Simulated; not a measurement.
The numbers below are computed, except where a source is named.
Rh2+, configuration [Kr] 4d7. Code: a radial shooting solver on a logarithmic mesh with Libxc functionals. Model: scalar-relativistic Kohn-Sham, LDA (Slater exchange, Perdew-Wang correlation), spin-polarised, spherical densities, point nucleus; open shells are filled with parallel spins first (spin-orbit coupling, left out, can overturn this in heavy ions).

Radial electron density D(r) = 4 pi r^2 rho(r):

| r (bohr) | D(r) (e/bohr) | spin D(r) |
|---|---|---|
| 0.001115 | 1.290 | -0.0000219 |
| 0.001288 | 1.667 | -0.0000283 |
| 0.001476 | 2.119 | -0.0000359 |
| 0.001704 | 2.725 | -0.0000461 |
| 0.001968 | 3.493 | -0.0000591 |
| 0.002273 | 4.461 | -0.0000754 |
| 0.002604 | 5.598 | -0.0000945 |
| 0.003007 | 7.085 | -0.000119 |
| 0.003473 | 8.918 | -0.000150 |
| 0.004011 | 11.15 | -0.000187 |
| 0.004595 | 13.68 | -0.000229 |
| 0.005307 | 16.84 | -0.000282 |
| 0.006129 | 20.53 | -0.000343 |
| 0.007078 | 24.75 | -0.000412 |
| 0.008109 | 29.17 | -0.000484 |
| 0.009365 | 34.22 | -0.000567 |
| 0.01082 | 39.47 | -0.000653 |
| 0.01249 | 44.64 | -0.000739 |
| 0.01431 | 49.16 | -0.000817 |
| 0.01653 | 53.15 | -0.000892 |
| 0.01909 | 55.96 | -0.000957 |
| 0.02204 | 57.25 | -0.00101 |
| 0.02526 | 56.97 | -0.00103 |
| 0.02917 | 55.27 | -0.000996 |
| 0.03368 | 52.71 | -0.000824 |
| 0.0389 | 50.22 | -0.000306 |
| 0.04457 | 49.00 | 0.000892 |
| 0.05147 | 49.90 | 0.00372 |
| 0.05944 | 53.52 | 0.00964 |
| 0.06865 | 59.39 | 0.0211 |
| 0.07865 | 65.57 | 0.0402 |
| 0.09083 | 70.55 | 0.0735 |
| 0.1049 | 71.72 | 0.125 |
| 0.1211 | 68.05 | 0.199 |
| 0.1388 | 61.08 | 0.288 |
| 0.1603 | 52.91 | 0.396 |
| 0.1851 | 47.60 | 0.500 |
| 0.2138 | 47.41 | 0.571 |
| 0.2449 | 51.17 | 0.578 |
| 0.2829 | 55.62 | 0.502 |
| 0.3267 | 56.02 | 0.343 |
| 0.3773 | 49.93 | 0.148 |
| 0.4323 | 39.48 | 0.0126 |
| 0.4992 | 27.45 | 0.0196 |
| 0.5765 | 18.65 | 0.258 |
| 0.6658 | 14.85 | 0.735 |
| 0.7628 | 14.72 | 1.32 |
| 0.881 | 15.53 | 1.92 |
| 1.017 | 15.15 | 2.31 |
| 1.175 | 12.99 | 2.40 |
| 1.346 | 9.985 | 2.19 |
| 1.555 | 6.774 | 1.77 |
| 1.795 | 4.177 | 1.27 |
| 2.074 | 2.366 | 0.803 |
| 2.376 | 1.278 | 0.462 |
| 2.744 | 0.6027 | 0.223 |
| 3.169 | 0.2495 | 0.0904 |
| 3.659 | 0.08762 | 0.0300 |
| 4.192 | 0.02714 | 0.00856 |
| 4.842 | 0.006239 | 0.00174 |
| 5.592 | 0.001091 | 0.000258 |
| 6.458 | 0.0001391 | 0.0000259 |

D(r) has 4 maxima, at r = 0.0229, 0.102, 0.306, 0.917 bohr, and minima at 0.0457, 0.201, 0.716 bohr, inside which lie 2.02, 11.17, 29.14 electrons.

The run behind this took 0.22 s of wall time on one thread (processor not recorded).
